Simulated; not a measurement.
The numbers below are computed, except where a source is named.
Question: Valence configurations of Th (all share [Rn]). Code: a radial shooting solver on a logarithmic mesh with Libxc functionals. Model: Dirac Kohn-Sham, PBE, spin-unpolarised, spherical densities, finite nucleus; open shells are shared between the two j in proportion to 2j + 1; Fermi nuclear charge, rms radius 5.7848 fm. Order these by energy: 6d2 7s2; 5f0.5 6d2 7s0.5 7p1; 6d1 7s2 7p1; 6d4; 6d2 7s1.5 7p0.5; 6d3 7s1; 6d2 7p2; 6d2 7s1 7p1; 6d1.5 7p2.5; 5f1 6d1 7s2.

Answer: From the lowest, in eV above it: 6d2 7s2 0.000; 5f1 6d1 7s2 0.339; 6d3 7s1 1.413; 6d2 7s1.5 7p0.5 1.569; 6d1 7s2 7p1 2.189; 6d4 2.984; 6d2 7s1 7p1 3.183; 5f0.5 6d2 7s0.5 7p1 3.677; 6d2 7p2 6.525; 6d1.5 7p2.5 7.895. NIST lists [Rn] 6d2 7s2 as the ground configuration; this level of theory agrees among the configurations tried. The energies are those of spherical spin-averaged densities, not of single terms.

Time and hardware: 10 timed runs behind this took 0.14 to 0.17 s of wall time each (median 0.16 s), on one thread (processor not recorded).
